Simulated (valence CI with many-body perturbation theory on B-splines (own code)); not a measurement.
Energy levels of Lr XCVIII

Level of theory: relativistic CI+MBPT: four valence electrons over a frozen Dirac-Fock core [He], a basis of 11 s, 11 p, 10 d, 8 f, 5 g, 2 h functions for each j, with the one-electron correlation potential Σ1, the two-electron term Σ2, the three-electron term Σ3, Breit, model QED; selected CI, second order for the rest, scaled by the run's own slope (own B-spline code, finite nucleus).

No measured spectrum was set against this ion. As an estimate, large intervals hold to a few tenths of a per cent, small ones and those within an open d or f shell to about a per cent. Among the levels kept, up to 1200 cm⁻¹ of a level comes from second order outside the variational space, and about a tenth of that is noise between levels of different J, which matters for small intervals.

Levels 91 to 135 of 164, with energies above the lowest level, (2s^2 2p1/2^2) J=0. "Leading %" is the weight of the configuration and term that name the level; weights of strongly mixed levels are sums over their largest components and can fall short, so below about 35 % the name and the second component can differ from the true leading terms, or belong to a minority configuration. In the jj column 3d3/2^4 stands for four electrons in 3d with j = 3/2. Lifetimes count E1, E2, E3, M1 and M2 decay at the calculated energies, and are blank where another channel may lead or the interval is too uncertain; long ones can be off by a factor of two.

```csv
No.,Configuration,Term,J,E (Ry),Leading %,g,Second component,Lifetime,Leading jj
91,2s2 2p 3d,3D°,2,2465.9,52,1.007,21 % 2s2 2p 3d 1D°,135 as,2s^2 2p3/2 3d3/2 (99 %)
92,2s2 2p 3d,3F°,3,2466.6,53,1.020,37 % 2s2 2p 3d 1F°,141 as,2s^2 2p3/2 3d3/2 (98 %)
93,2s2 2p 3d,3P°,1,2467.2,54,1.022,39 % 2s2 2p 3d 3D°,120 as,2s^2 2p3/2 3d3/2 (99 %)
94,2s2 2p 3d,3P°,0,2468.2,99,,,150 as,2s^2 2p3/2 3d3/2 (99 %)
95,2s 2p2 4d,3D,3,2477.7,40,1.305,15 % 2s 2p2 4d 5D,470 as,2s 2p1/2^2 4d5/2 (100 %)
96,2s 2p2 4d,3D,2,2478.4,27,1.058,23 % 2s 2p2 4d 3F,428 as,2s 2p1/2^2 4d5/2 (100 %)
97,2s 2p2 4f,3F°,3,2479.0,29,1.019,16 % 2s 2p2 4f 3G°,742 as,2s 2p1/2^2 4f5/2 (100 %)
98,2s 2p2 4f,3F°,2,2479.2,47,0.661,30 % 2s 2p2 4f 5G°,728 as,2s 2p1/2^2 4f5/2 (100 %)
99,2s 2p2 3p,5D°,3,2481.9,49,1.453,32 % 2s 2p2 3p 5P°,7.17 fs,2s 2p1/2 2p3/2 3p3/2 (100 %)
100,2s 2p2 3p,3P°,1,2483.1,28,1.547,26 % 2s 2p2 3p 5P°,1.05 fs,2s 2p1/2 2p3/2 3p3/2 (100 %)
101,2s 2p2 3p,3F°,4,2484.4,62,1.266,32 % 2s 2p2 3p 5D°,6.78 fs,2s 2p1/2 2p3/2 3p3/2 (94 %)
102,2s 2p2 3p,3D°,2,2484.8,46,1.328,16 % 2s 2p2 3p 5P°,1.14 fs,2s 2p1/2 2p3/2 3p3/2 (100 %)
103,2s 2p2 4f,3F°,4,2485.8,40,1.228,16 % 2s 2p2 4f 5D°,811 as,2s 2p1/2^2 4f7/2 (95 %)
104,2s 2p2 4f,3F°,3,2485.9,27,1.029,21 % 2s 2p2 4f 3G°,758 as,2s 2p1/2^2 4f7/2 (99 %)
105,2s 2p2 3p,3P°,0,2486.7,77,,14 % 2s 2p2 3p 5D°,696 as,2s 2p1/2 2p3/2 3p3/2 (100 %)
106,2s 2p2 3p,3P°,2,2486.7,48,1.382,18 % 2s 2p2 3p 5S°,1.13 fs,2s 2p1/2 2p3/2 3p3/2 (100 %)
107,2s 2p2 3p,3D°,3,2488.0,56,1.232,24 % 2s 2p2 3p 1F°,1.21 fs,2s 2p1/2 2p3/2 3p3/2 (99 %)
108,2s 2p2 3p,1P°,1,2488.5,43,1.027,13 % 2s 2p2 3p 3D°,613 as,2s 2p1/2 2p3/2 3p3/2 (100 %)
109,2s 2p2 3d,5F,2,2491.2,43,1.119,18 % 2s 2p2 3d 3P,416 as,2s 2p1/2 2p3/2 3d3/2 (100 %)
110,2s 2p2 3d,5D,1,2491.8,45,1.124,22 % 2s 2p2 3d 5F,509 as,2s 2p1/2 2p3/2 3d3/2 (100 %)
111,2s 2p2 3d,5F,3,2491.9,44,1.102,21 % 2s 2p2 3d 3F,475 as,2s 2p1/2 2p3/2 3d3/2 (100 %)
112,2s 2p2 3d,5D,0,2492.4,81,,17 % 2s 2p2 3d 3P,1.70 fs,2s 2p1/2 2p3/2 3d3/2 (100 %)
113,2s 2p2 3d,3G,4,2494.2,34,1.075,24 % 2s 2p2 3d 1G,2.62 fs,2s 2p1/2 2p3/2 3d3/2 (100 %)
114,2s 2p2 3d,3D,3,2495.0,35,1.187,27 % 2s 2p2 3d 3F,125 as,2s 2p1/2 2p3/2 3d3/2 (99 %)
115,2s 2p2 3p,3D°,3,2495.1,47,1.133,32 % 2s 2p2 3p 3F°,850 as,2s 2p1/2 2p3/2 3p3/2 (99 %)
116,2s 2p2 3p,3D°,2,2495.4,37,1.330,29 % 2s 2p2 3p 3P°,734 as,2s 2p1/2 2p3/2 3p3/2 (100 %)
117,2s 2p2 3d,3D,2,2495.8,35,1.248,16 % 2s 2p2 3d 5P,120 as,2s 2p1/2 2p3/2 3d3/2 (100 %)
118,2s 2p2 3d,3P,1,2497.0,35,1.630,27 % 2s 2p2 3d 5P,114 as,2s 2p1/2 2p3/2 3d3/2 (100 %)
119,2s 2p2 3p,1D°,2,2497.2,42,1.066,19 % 2s 2p2 3p 3D°,800 as,2s 2p1/2 2p3/2 3p3/2 (95 %)
120,2s 2p2 3p,3P°,0,2497.2,79,,20 % 2s 2p2 3p 1S°,1.98 fs,2s 2p1/2 2p3/2 3p3/2 (100 %)
121,2s 2p2 3p,3S°,1,2497.7,32,1.363,26 % 2s 2p2 3p 3P°,871 as,2s 2p1/2 2p3/2 3p3/2 (99 %)
122,2s 2p2 3p,3P°,1,2498.2,47,1.139,28 % 2s 2p2 3p 1P°,1.57 fs,2s 2p1/2 2p3/2 3p3/2 (98 %)
123,2s2 2p 3d,3F°,4,2499.0,99,1.205,,99.6 fs,2s^2 2p3/2 3d5/2 (99 %)
124,2s2 2p 3d,1D°,2,2500.5,42,1.183,40 % 2s2 2p 3d 3P°,239 as,2s^2 2p3/2 3d5/2 (94 %)
125,2s2 2p 3d,3D°,3,2501.9,68,1.191,28 % 2s2 2p 3d 1F°,102 as,2s^2 2p3/2 3d5/2 (98 %)
126,2s 2p2 3d,3F,2,2503.4,67,0.805,9 % 2s 2p2 3d 1D,648 as,2s 2p1/2 2p3/2 3d3/2 (100 %)
127,2s 2p2 3d,3G,3,2503.6,49,0.854,25 % 2s 2p2 3d 1F,965 as,2s 2p1/2 2p3/2 3d3/2 (100 %)
128,2s2 2p 3d,1P°,1,2503.8,58,1.100,28 % 2s2 2p 3d 3P°,153 as,2s^2 2p3/2 3d5/2 (96 %)
129,2s 2p2 3d,3D,1,2504.5,36,0.676,24 % 2s 2p2 3d 1P,315 as,2s 2p1/2 2p3/2 3d3/2 (100 %)
130,2s 2p2 3d,3D,1,2505.8,51,0.855,20 % 2s 2p2 3d 1P,119 as,2s 2p1/2 2p3/2 3d3/2 (100 %)
131,2s 2p2 3d,3F,2,2505.8,31,0.959,21 % 2s 2p2 3d 1D,104 as,2s 2p1/2 2p3/2 3d3/2 (100 %)
132,2s 2p2 3d,3P,0,2506.7,77,,23 % 2s 2p2 3d 1S,96.0 as,2s 2p1/2 2p3/2 3d3/2 (100 %)
133,2s 2p2 3d,5D,4,2524.0,44,1.341,37 % 2s 2p2 3d 5F,7.54 fs,2s 2p1/2 2p3/2 3d5/2 (100 %)
134,2s 2p2 3d,3P,2,2526.8,28,1.298,22 % 2s 2p2 3d 3F,193 as,2s 2p1/2 2p3/2 3d5/2 (99 %)
135,2s 2p2 3d,3G,5,2526.9,66,1.210,34 % 2s 2p2 3d 5F,401 fs,2s 2p1/2 2p3/2 3d5/2 (100 %)
```

Time and hardware: the calculation behind this took 81 s of wall time on one thread of Intel Xeon Platinum 8488C (Sapphire Rapids). The host was shared with other jobs.
